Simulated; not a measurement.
`CN([SiH2]O)[SiH](O)F` and `CN([SiH3])[SiH2]O` differ in one atom or group.

PBE0-D4/def2-TZVP geometries, multiplicity 1. Each molecule was computed in one conformer, which needn't be the lowest.

| property | `CN([SiH2]O)[SiH](O)F` |
| --- | --- |
| HOMO energy (PBE0/def2-TZVPP) / eV | -7.44 |
| HOMO–LUMO gap (ωB97M-V/def2-TZVPP) / eV | 11.49 |
| LUMO energy (B3LYP/def2-TZVPP) / eV | -0.09 |
| LUMO energy (PBE/def2-TZVPP) / eV | -0.66 |
| LUMO energy (PBE0/def2-TZVPP) / eV | 0.22 |
| size of the dipole moment (PBE/def2-TZVPP) / D | 1.53 |

(1) Give the same properties after the change, and the shifts. (An estimate is asked.)

Answers

(1) Computed: 
```csv
property,`CN([SiH3])[SiH2]O`,shift
HOMO energy (PBE0/def2-TZVPP) / eV,-7.26,0.18
HOMO–LUMO gap (ωB97M-V/def2-TZVPP) / eV,11.42,-0.07
LUMO energy (B3LYP/def2-TZVPP) / eV,0.04,0.13
LUMO energy (PBE/def2-TZVPP) / eV,-0.57,0.09
LUMO energy (PBE0/def2-TZVPP) / eV,0.28,0.06
size of the dipole moment (PBE/def2-TZVPP) / D,2.07,0.54
```

With PBE0 the HOMO rises by 0.18 eV and the LUMO rises by 0.06 eV, so the gap narrows by about 0.12 eV. PBE moves the HOMO by 0.14 eV and ωB97M-V by 0.16 eV. Dipoles are sizes alone; their direction can turn.

B3LYP here is the variant with VWN-RPA as its local correlation; programs differ in this.

Positive LUMOs are unbound, so they and the gaps depend on the basis.

Wall times of runs on species here (14 to 15 atoms): PBE0-D4/def2-TZVPP single point (2 runs), 7.5 to 10 s each; wB97M-V/def2-TZVPP single point (2 runs), 11 to 12 s each; PBE0-D4/def2-TZVP relaxation (2 runs), 60 s to 1.9 min each. They ran on one NVIDIA H100 GPU, with 2 threads of AMD EPYC 7R13. The hosts and some GPUs were shared, and the program was a development build.
